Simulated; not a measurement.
# Nudged elastic band run: C2H10BN

The input (input.yaml):

```yaml
crystal:
  periodic: [false, false, false]
  atoms:
    - { symbol: B, position_ang: [0.002953, 0.243744, -0.069157] }
    - { symbol: "N", position_ang: [0.015868, 0.156473, 1.332786] }
    - { symbol: H, position_ang: [-0.826426, 0.12969, 1.896489] }
    - { symbol: H, position_ang: [0.86782, 0.150623, 1.882146] }
    - { symbol: C, position_ang: [1.372576, 0.30582, -0.866165] }
    - { symbol: H, position_ang: [1.44564, -0.541422, -1.571509] }
    - { symbol: H, position_ang: [1.417888, 1.217257, -1.488692] }
    - { symbol: H, position_ang: [2.271772, 0.289059, -0.228059] }
    - { symbol: C, position_ang: [-1.381229, 0.270216, -0.842646] }
    - { symbol: H, position_ang: [-1.445339, -0.580197, -1.545368] }
    - { symbol: H, position_ang: [-2.268646, 0.232005, -0.189086] }
    - { symbol: H, position_ang: [-1.460624, 1.178865, -1.465953] }
    - { symbol: H, position_ang: [0.054628, -3.164149, 2.267429] }
    - { symbol: H, position_ang: [0.046718, -2.463482, 1.966686] }
basis:
  gaussian: { orbitals: def2-SVP }
hamiltonian:
  xc: b3lyp
  dispersion: d4
neb:
  order_check: false
  images: 9
  f_tol: 0.05
  max_iterations: 60
  optimiser: fire
  climbing: true
  final_atoms:
    - { symbol: B, position_ang: [0.09852919, -0.6400158, -0.0612169] }
    - { symbol: "N", position_ang: [-0.01414683, -0.30523252, 1.57789344] }
    - { symbol: H, position_ang: [-0.20795437, 0.68826807, 1.73457422] }
    - { symbol: H, position_ang: [0.85795061, -0.5343537, 2.06011493] }
    - { symbol: C, position_ang: [1.33822103, 0.24762539, -0.60277438] }
    - { symbol: H, position_ang: [1.49707808, 0.05426371, -1.67795198] }
    - { symbol: H, position_ang: [1.1676019, 1.33909915, -0.50922157] }
    - { symbol: H, position_ang: [2.30233751, 0.02351395, -0.10676929] }
    - { symbol: C, position_ang: [-1.3458461, -0.25970431, -0.68346184] }
    - { symbol: H, position_ang: [-2.18898763, -0.82458798, -0.2409732] }
    - { symbol: H, position_ang: [-1.59024056, 0.81791837, -0.59308833] }
    - { symbol: H, position_ang: [-1.36100543, -0.48694595, -1.76362132] }
    - { symbol: H, position_ang: [0.32754878, -1.85153378, -0.06607498] }
    - { symbol: H, position_ang: [-0.76748719, -0.84381259, 2.01147219] }
  initial_path:
    images:
      - { positions_ang: [[0.002953, 0.243744, -0.069157], [0.015868, 0.156473, 1.332786], [-0.826426, 0.12969, 1.896489], [0.86782, 0.150623, 1.882146], [1.372576, 0.30582, -0.866165], [1.44564, -0.541422, -1.571509], [1.417888, 1.217257, -1.488692], [2.271772, 0.289059, -0.228059], [-1.381229, 0.270216, -0.842646], [-1.445339, -0.580197, -1.545368], [-2.268646, 0.232005, -0.189086], [-1.460624, 1.178865, -1.465953], [0.054628, -3.164149, 2.267429], [0.046718, -2.463482, 1.966686]] }
      - { positions_ang: [[0.00204071, 0.19669926, -0.05031045], [0.01451896, 0.076582, 1.447894], [-0.83376509, -0.01389684, 1.99757148], [0.87172678, 0.11289208, 1.99879799], [1.37394537, 0.26949846, -0.84782373], [1.49945655, -0.61071671, -1.47385659], [1.38114383, 1.12503407, -1.52601994], [2.24719863, 0.3481809, -0.20650466], [-1.38331852, 0.23709674, -0.82637375], [-1.54519651, -0.63455132, -1.36722337], [-2.21486498, 0.37197582, -0.21911446], [-1.40779239, 1.00323601, -1.54000354], [0.058173, -2.82199132, 1.87462381], [0.05033266, -2.23553713, 1.81724421]] }
      - { positions_ang: [[0.00112842, 0.14965452, -0.03146389], [0.01316991, -0.003309, 1.563002], [-0.84110418, -0.15748369, 2.09865397], [0.87563357, 0.07516115, 2.11544999], [1.37531474, 0.23317693, -0.82948246], [1.55327311, -0.68001143, -1.37620418], [1.34439966, 1.03281114, -1.56334788], [2.22262526, 0.40730279, -0.18495033], [-1.38540803, 0.20397748, -0.8101015], [-1.64505401, -0.68890565, -1.18907873], [-2.16108396, 0.51194664, -0.24914292], [-1.35496078, 0.82760702, -1.61405409], [0.06171799, -2.47983364, 1.48181861], [0.05394732, -2.00759227, 1.66780241]] }
      - { positions_ang: [[0.00021613, 0.10260978, -0.01261734], [0.01182087, -0.08320001, 1.67811], [-0.84844327, -0.30107053, 2.19973645], [0.87954035, 0.03743023, 2.23210198], [1.37668411, 0.19685539, -0.81114119], [1.60708966, -0.74930614, -1.27855177], [1.30765549, 0.9405882, -1.60067581], [2.19805189, 0.46642469, -0.16339599], [-1.38749755, 0.17085822, -0.79382925], [-1.74491152, -0.74325997, -1.0109341], [-2.10730294, 0.65191746, -0.27917138], [-1.30212918, 0.65197803, -1.68810463], [0.06526299, -2.13767595, 1.08901342], [0.05756197, -1.7796474, 1.51836062]] }
      - { positions_ang: [[-0.00069616, 0.05556504, 0.00622921], [0.01047183, -0.16309101, 1.793218], [-0.85578236, -0.44465737, 2.30081893], [0.88344714, -0.0003007, 2.34875398], [1.37805348, 0.16053385, -0.79279992], [1.66090621, -0.81860086, -1.18089936], [1.27091132, 0.84836527, -1.63800375], [2.17347852, 0.52554659, -0.14184166], [-1.38958706, 0.13773896, -0.777557], [-1.84476903, -0.79761429, -0.83278946], [-2.05352192, 0.79188828, -0.30919984], [-1.24929757, 0.47634904, -1.76215518], [0.06880799, -1.79551827, 0.69620822], [0.06117663, -1.55170253, 1.36891883]] }
      - { positions_ang: [[-0.00160845, 0.0085203, 0.02507577], [0.00912278, -0.24298201, 1.908326], [-0.86312145, -0.58824422, 2.40190141], [0.88735392, -0.03803162, 2.46540597], [1.37942284, 0.12421232, -0.77445864], [1.71472277, -0.88789557, -1.08324695], [1.23416715, 0.75614234, -1.67533169], [2.14890515, 0.58466848, -0.12028732], [-1.39167658, 0.1046197, -0.76128475], [-1.94462654, -0.85196861, -0.65464483], [-1.9997409, 0.9318591, -0.33922831], [-1.19646596, 0.30072005, -1.83620572], [0.07235298, -1.45336059, 0.30340303], [0.06479129, -1.32375767, 1.21947704]] }
      - { positions_ang: [[0.01841908, -0.12118692, 0.00781723], [0.00446886, -0.25543211, 1.84223949], [-0.73208804, -0.33294176, 2.26843597], [0.88147326, -0.13729604, 2.38434776], [1.37118248, 0.14889493, -0.74012179], [1.67119383, -0.69946372, -1.20218796], [1.2208541, 0.8727337, -1.44210966], [2.17959162, 0.47243758, -0.11758372], [-1.38251048, 0.0317549, -0.74572017], [-1.99349876, -0.84649249, -0.5719105], [-1.91784083, 0.90907095, -0.39000031], [-1.22937385, 0.14318685, -1.82168884], [0.12339214, -1.53299523, 0.22950743], [-0.10166441, -1.22776865, 1.37787607]] }
      - { positions_ang: [[0.03844661, -0.25089414, -0.0094413], [-0.00018506, -0.26788221, 1.77615298], [-0.60105462, -0.0776393, 2.13497054], [0.8755926, -0.23656045, 2.30328955], [1.36294212, 0.17357755, -0.70578494], [1.62766489, -0.51103186, -1.32112896], [1.20754105, 0.98932506, -1.20888764], [2.21027809, 0.36020667, -0.11488011], [-1.37334439, -0.04110991, -0.73015559], [-2.04237097, -0.84101636, -0.48917617], [-1.83594076, 0.88628281, -0.44077231], [-1.26228175, -0.01434635, -1.80717196], [0.1744313, -1.61262986, 0.15561183], [-0.2681201, -1.13177963, 1.5362751]] }
      - { positions_ang: [[0.05847414, -0.38060136, -0.02669983], [-0.00483899, -0.28033232, 1.71006647], [-0.4700212, 0.17766316, 2.0015051], [0.86971194, -0.33582487, 2.22223134], [1.35470175, 0.19826016, -0.67144809], [1.58413596, -0.3226, -1.44006997], [1.194228, 1.10591642, -0.97566562], [2.24096457, 0.24797576, -0.1121765], [-1.36417829, -0.11397471, -0.714591], [-2.09124319, -0.83554024, -0.40644185], [-1.7540407, 0.86349466, -0.49154432], [-1.29518964, -0.17187955, -1.79265508], [0.22547046, -1.6922645, 0.08171622], [-0.4345758, -1.03579062, 1.69467413]] }
      - { positions_ang: [[0.07850167, -0.51030858, -0.04395837], [-0.00949291, -0.29278242, 1.64397995], [-0.33898779, 0.43296561, 1.86803966], [0.86383128, -0.43508928, 2.14117314], [1.34646139, 0.22294277, -0.63711124], [1.54060702, -0.13416815, -1.55901097], [1.18091495, 1.22250778, -0.74244359], [2.27165104, 0.13574485, -0.10947289], [-1.35501219, -0.18683951, -0.69902642], [-2.14011541, -0.83006411, -0.32370752], [-1.67214063, 0.84070651, -0.54231632], [-1.32809753, -0.32941275, -1.7781382], [0.27650962, -1.77189914, 0.00782062], [-0.6010315, -0.9398016, 1.85307316]] }
      - { positions_ang: [[0.09852919, -0.6400158, -0.0612169], [-0.01414683, -0.30523252, 1.57789344], [-0.20795437, 0.68826807, 1.73457422], [0.85795061, -0.5343537, 2.06011493], [1.33822103, 0.24762539, -0.60277438], [1.49707808, 0.05426371, -1.67795198], [1.1676019, 1.33909915, -0.50922157], [2.30233751, 0.02351395, -0.10676929], [-1.3458461, -0.25970431, -0.68346184], [-2.18898763, -0.82458798, -0.2409732], [-1.59024056, 0.81791837, -0.59308833], [-1.36100543, -0.48694595, -1.76362132], [0.32754878, -1.85153378, -0.06607498], [-0.76748719, -0.84381259, 2.01147219]] }
```

Launched with:

```bash
$ dft run input.yaml --threads 2 --pin off --max-ram 3072MiB --backend cpu --events-out ev --progress --plain --runs-dir out
```

Output, in part (warnings, iteration lines):

```
NEB end point (image 0): max|allowed force component| = 2.104e-2 eV/Å (the criterion of neb.relax_end_points is 1.000e-2)
NEB end point (image 10): max|allowed force component| = 8.579e-4 eV/Å (the criterion of neb.relax_end_points is 1.000e-2)
NEB iter   1: max|band force component| = 2.953e1 eV/Å  barrier→ = 7.0286 eV  barrier← = 6.6895 eV  Δτ_max = 0.2000 Å  (272 SCF iters)
NEB iter   2: max|band force component| = 6.835e0 eV/Å  barrier→ = 3.7595 eV  barrier← = 3.4204 eV  Δτ_max = 0.1195 Å  (254 SCF iters)
NEB iter   3: max|band force component| = 2.727e0 eV/Å  barrier→ = 3.2492 eV  barrier← = 2.9100 eV  Δτ_max = 0.0455 Å  (248 SCF iters)
NEB iter   4: max|band force component| = 2.483e0 eV/Å  barrier→ = 2.9948 eV  barrier← = 2.6557 eV  Δτ_max = 0.0709 Å  (252 SCF iters)
NEB iter   5: max|band force component| = 3.510e0 eV/Å  barrier→ = 2.6301 eV  barrier← = 2.2909 eV  Δτ_max = 0.0508 Å  (246 SCF iters)
NEB iter   6: max|band force component| = 1.436e0 eV/Å  barrier→ = 2.5618 eV  barrier← = 2.2226 eV  Δτ_max = 0.0215 Å  (251 SCF iters)
NEB iter   7: max|band force component| = 1.370e0 eV/Å  barrier→ = 2.5089 eV  barrier← = 2.1698 eV  Δτ_max = 0.0200 Å  (238 SCF iters)
NEB iter   8: max|band force component| = 1.020e0 eV/Å  barrier→ = 2.4651 eV  barrier← = 2.1260 eV  Δτ_max = 0.0332 Å  (235 SCF iters)
NEB iter   9: max|band force component| = 8.160e-1 eV/Å  barrier→ = 2.3901 eV  barrier← = 2.0510 eV  Δτ_max = 0.0453 Å  (237 SCF iters)
NEB iter  10: max|band force component| = 6.151e-1 eV/Å  barrier→ = 2.3022 eV  barrier← = 1.9631 eV  Δτ_max = 0.0540 Å  (242 SCF iters)
NEB iter  11: max|band force component| = 6.923e-1 eV/Å  barrier→ = 2.2133 eV  barrier← = 1.8742 eV  Δτ_max = 0.0587 Å  (243 SCF iters)
NEB iter  12: max|band force component| = 8.597e-1 eV/Å  barrier→ = 2.1284 eV  barrier← = 1.7893 eV  Δτ_max = 0.0671 Å  (240 SCF iters)
NEB iter  13: max|band force component| = 5.866e-1 eV/Å  barrier→ = 2.0488 eV  barrier← = 1.7097 eV  Δτ_max = 0.0825 Å  (243 SCF iters)
NEB iter  14: max|band force component| = 8.370e-1 eV/Å  barrier→ = 1.9762 eV  barrier← = 1.6371 eV  Δτ_max = 0.0153 Å  (240 SCF iters)
NEB iter  15: max|band force component| = 9.434e-1 eV/Å  barrier→ = 1.9697 eV  barrier← = 1.6306 eV  Δτ_max = 0.0165 Å  (225 SCF iters)
NEB iter  16: max|band force component| = 5.226e-1 eV/Å  barrier→ = 1.9649 eV  barrier← = 1.6258 eV  Δτ_max = 0.0103 Å  (211 SCF iters)
NEB iter  17: max|band force component| = 6.270e-1 eV/Å  barrier→ = 1.9612 eV  barrier← = 1.6221 eV  Δτ_max = 0.0111 Å  (205 SCF iters)
NEB iter  18: max|band force component| = 5.075e-1 eV/Å  barrier→ = 1.9580 eV  barrier← = 1.6189 eV  Δτ_max = 0.0094 Å  (206 SCF iters)
NEB iter  19: max|band force component| = 5.080e-1 eV/Å  barrier→ = 1.9552 eV  barrier← = 1.6160 eV  Δτ_max = 0.0092 Å  (202 SCF iters)
NEB iter  20: max|band force component| = 5.021e-1 eV/Å  barrier→ = 1.9524 eV  barrier← = 1.6133 eV  Δτ_max = 0.0091 Å  (195 SCF iters)
NEB iter  21: max|band force component| = 5.009e-1 eV/Å  barrier→ = 1.9497 eV  barrier← = 1.6106 eV  Δτ_max = 0.0091 Å  (193 SCF iters)
NEB iter  22: max|band force component| = 1.364e0 eV/Å  barrier→ = 1.9470 eV  barrier← = 1.6078 eV  CI = image 5  Δτ_max = 0.0303 Å  (197 SCF iters)
NEB iter  23: max|band force component| = 1.536e0 eV/Å  barrier→ = 2.0346 eV  barrier← = 1.6955 eV  CI = image 5  Δτ_max = 0.0590 Å  (204 SCF iters)
NEB iter  24: max|band force component| = 1.592e0 eV/Å  barrier→ = 2.2028 eV  barrier← = 1.8637 eV  CI = image 5  Δτ_max = 0.0891 Å  (224 SCF iters)
NEB iter  25: max|band force component| = 1.062e0 eV/Å  barrier→ = 2.3687 eV  barrier← = 2.0296 eV  CI = image 5  Δτ_max = 0.1112 Å  (224 SCF iters)
NEB iter  26: max|band force component| = 7.777e-1 eV/Å  barrier→ = 2.3602 eV  barrier← = 2.0211 eV  CI = image 5  Δτ_max = 0.0189 Å  (235 SCF iters)
NEB iter  27: max|band force component| = 6.755e-1 eV/Å  barrier→ = 2.3147 eV  barrier← = 1.9756 eV  CI = image 5  Δτ_max = 0.0161 Å  (196 SCF iters)
NEB iter  28: max|band force component| = 6.041e-1 eV/Å  barrier→ = 2.2793 eV  barrier← = 1.9402 eV  CI = image 5  Δτ_max = 0.0300 Å  (200 SCF iters)
NEB iter  29: max|band force component| = 4.659e-1 eV/Å  barrier→ = 2.2241 eV  barrier← = 1.8849 eV  CI = image 5  Δτ_max = 0.0390 Å  (211 SCF iters)
NEB iter  30: max|band force component| = 4.293e-1 eV/Å  barrier→ = 2.1736 eV  barrier← = 1.8344 eV  CI = image 5  Δτ_max = 0.0425 Å  (217 SCF iters)
NEB iter  31: max|band force component| = 4.625e-1 eV/Å  barrier→ = 2.1500 eV  barrier← = 1.8109 eV  CI = image 5  Δτ_max = 0.0502 Å  (222 SCF iters)
NEB iter  32: max|band force component| = 6.581e-1 eV/Å  barrier→ = 2.1570 eV  barrier← = 1.8179 eV  CI = image 5  Δτ_max = 0.0531 Å  (220 SCF iters)
NEB iter  33: max|band force component| = 7.017e-1 eV/Å  barrier→ = 2.1777 eV  barrier← = 1.8385 eV  CI = image 5  Δτ_max = 0.0550 Å  (221 SCF iters)
NEB iter  34: max|band force component| = 5.741e-1 eV/Å  barrier→ = 2.1825 eV  barrier← = 1.8434 eV  CI = image 5  Δτ_max = 0.0124 Å  (234 SCF iters)
NEB iter  35: max|band force component| = 5.259e-1 eV/Å  barrier→ = 2.1576 eV  barrier← = 1.8185 eV  CI = image 5  Δτ_max = 0.0114 Å  (197 SCF iters)
NEB iter  36: max|band force component| = 4.492e-1 eV/Å  barrier→ = 2.1401 eV  barrier← = 1.8009 eV  CI = image 5  Δτ_max = 0.0096 Å  (190 SCF iters)
NEB iter  37: max|band force component| = 4.060e-1 eV/Å  barrier→ = 2.1276 eV  barrier← = 1.7885 eV  CI = image 5  Δτ_max = 0.0022 Å  (190 SCF iters)
NEB iter  38: max|band force component| = 3.807e-1 eV/Å  barrier→ = 2.1253 eV  barrier← = 1.7861 eV  CI = image 5  Δτ_max = 0.0043 Å  (172 SCF iters)
NEB iter  39: max|band force component| = 3.446e-1 eV/Å  barrier→ = 2.1209 eV  barrier← = 1.7817 eV  CI = image 5  Δτ_max = 0.0019 Å  (181 SCF iters)
NEB iter  40: max|band force component| = 3.323e-1 eV/Å  barrier→ = 2.1190 eV  barrier← = 1.7799 eV  CI = image 5  Δτ_max = 0.0038 Å  (164 SCF iters)
NEB iter  41: max|band force component| = 3.069e-1 eV/Å  barrier→ = 2.1155 eV  barrier← = 1.7764 eV  CI = image 5  Δτ_max = 0.0057 Å  (176 SCF iters)
NEB iter  42: max|band force component| = 2.677e-1 eV/Å  barrier→ = 2.1110 eV  barrier← = 1.7718 eV  CI = image 5  Δτ_max = 0.0073 Å  (172 SCF iters)
NEB iter  43: max|band force component| = 2.148e-1 eV/Å  barrier→ = 2.1059 eV  barrier← = 1.7667 eV  CI = image 5  Δτ_max = 0.0088 Å  (178 SCF iters)
NEB iter  44: max|band force component| = 1.849e-1 eV/Å  barrier→ = 2.1008 eV  barrier← = 1.7616 eV  CI = image 5  Δτ_max = 0.0101 Å  (184 SCF iters)
NEB iter  45: max|band force component| = 1.581e-1 eV/Å  barrier→ = 2.0960 eV  barrier← = 1.7569 eV  CI = image 5  Δτ_max = 0.0123 Å  (186 SCF iters)
NEB iter  46: max|band force component| = 1.449e-1 eV/Å  barrier→ = 2.0915 eV  barrier← = 1.7524 eV  CI = image 5  Δτ_max = 0.0144 Å  (192 SCF iters)
NEB iter  47: max|band force component| = 1.451e-1 eV/Å  barrier→ = 2.0879 eV  barrier← = 1.7487 eV  CI = image 5  Δτ_max = 0.0161 Å  (196 SCF iters)
NEB iter  48: max|band force component| = 1.645e-1 eV/Å  barrier→ = 2.0852 eV  barrier← = 1.7461 eV  CI = image 5  Δτ_max = 0.0173 Å  (199 SCF iters)
NEB iter  49: max|band force component| = 2.276e-1 eV/Å  barrier→ = 2.0827 eV  barrier← = 1.7436 eV  CI = image 5  Δτ_max = 0.0027 Å  (203 SCF iters)
NEB iter  50: max|band force component| = 2.086e-1 eV/Å  barrier→ = 2.0814 eV  barrier← = 1.7423 eV  CI = image 5  Δτ_max = 0.0052 Å  (169 SCF iters)
NEB iter  51: max|band force component| = 1.737e-1 eV/Å  barrier→ = 2.0793 eV  barrier← = 1.7402 eV  CI = image 5  Δτ_max = 0.0072 Å  (174 SCF iters)
NEB iter  52: max|band force component| = 1.311e-1 eV/Å  barrier→ = 2.0769 eV  barrier← = 1.7378 eV  CI = image 5  Δτ_max = 0.0085 Å  (183 SCF iters)
NEB iter  53: max|band force component| = 1.233e-1 eV/Å  barrier→ = 2.0745 eV  barrier← = 1.7354 eV  CI = image 5  Δτ_max = 0.0090 Å  (183 SCF iters)
NEB iter  54: max|band force component| = 1.154e-1 eV/Å  barrier→ = 2.0723 eV  barrier← = 1.7331 eV  CI = image 5  Δτ_max = 0.0094 Å  (185 SCF iters)
NEB iter  55: max|band force component| = 1.082e-1 eV/Å  barrier→ = 2.0701 eV  barrier← = 1.7309 eV  CI = image 5  Δτ_max = 0.0120 Å  (188 SCF iters)
NEB iter  56: max|band force component| = 1.401e-1 eV/Å  barrier→ = 2.0677 eV  barrier← = 1.7285 eV  CI = image 5  Δτ_max = 0.0148 Å  (192 SCF iters)
NEB iter  57: max|band force component| = 1.825e-1 eV/Å  barrier→ = 2.0646 eV  barrier← = 1.7254 eV  CI = image 5  Δτ_max = 0.0177 Å  (205 SCF iters)
NEB iter  58: max|band force component| = 1.904e-1 eV/Å  barrier→ = 2.0603 eV  barrier← = 1.7211 eV  CI = image 5  Δτ_max = 0.0208 Å  (226 SCF iters)
NEB iter  59: max|band force component| = 2.281e-1 eV/Å  barrier→ = 2.0552 eV  barrier← = 1.7161 eV  CI = image 5  Δτ_max = 0.0056 Å  (227 SCF iters)
NEB iter  60: max|band force component| = 3.906e-1 eV/Å  barrier→ = 2.0547 eV  barrier← = 1.7156 eV  CI = image 5  Δτ_max = 0.0024 Å  (182 SCF iters)
Error: NEB band did not converge after 60 iterations: max|band force component| = 3.91e-1 eV/Å (threshold 5.0e-2); raise `neb.max_iterations` in a new run, which can start from the last band evaluated (`neb.initial_path`, with `crystal.atoms` and `neb.final_atoms` set to its first and last images), …
```

It did not converge within its limit. The band didn't meet its force threshold, so its energies are provisional: the largest band force was still 0.39 eV/Å, and over the last iterations the top stayed at 2.06 eV. The orbitals stay closed-shell, which can raise the energy where a bond breaks towards radicals; this wasn't checked here.

Final band (atoms are numbered from 1 in the order of the input):

```
image  path coordinate (Å)  energy (kJ/mol)  H13–H14 (Å)  B1–H13 (Å)  N2–H14 (Å)
    0                 0.00              0.0         0.76        4.13        2.70
    1                 0.87              1.5         0.76        3.73        2.50
    2                 1.74              3.8         0.76        3.41        2.47
    3                 2.61              9.8         0.76        2.98        2.43
    4                 3.50             53.5         0.76        2.24        2.08
    5                 4.38            198.2         1.03        1.45        1.33
    6                 5.27             75.0         1.97        1.24        1.02
    7                 6.18             60.7         2.27        1.23        1.02
    8                 7.09             51.6         2.31        1.23        1.02
    9                 7.97             39.0         2.40        1.23        1.02
   10                 8.85             32.7         2.56        1.23        1.02
```

Time of the run: 21 min on 2 threads of Arm Neoverse V1, with other jobs on the host, peak memory 0.25 GiB.
